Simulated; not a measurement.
Z-matrix (Å, degrees):
```
B
Al 1 2.127
H 1 1.199 2 122.8
H 1 1.200 2 122.8 3 -179.1
N 2 1.765 1 123.9 3 -86.1
C 2 1.962 1 121.1 3 93.9
H 5 1.006 2 126.8 1 0.4
H 5 1.008 2 122.8 1 -179.6
C 6 1.330 2 125.0 1 1.6
Cl 6 1.754 2 116.9 1 -178.5
H 9 1.086 6 119.4 2 -0.1
H 9 1.086 6 123.5 2 179.9
```

Charge 0, multiplicity 1.

Problem. List the B3LYP/def2-TZVPP orbital energies in eV (the Gaussian-basis code of the program). (Estimate.)

Solution. The program gave: Occupied: -2762.41, -1523.79, -388.75, -277.85, -277.11, -257.12, -196.20, -195.99, -195.97, -184.04, -111.83, -72.56, -72.39, -72.37, -23.42, -22.50, -20.20, -15.11, -13.81, -13.11, -12.74, -12.01, -11.24, -9.89, -9.63, -9.37, -8.30, -7.32, -7.27, -7.12. Lowest empty: -2.70, -1.20, 0.31, 0.41, 0.84, 1.57, 1.77, 2.14.

B3LYP here is the variant with VWN-RPA as its local correlation; programs differ in this.
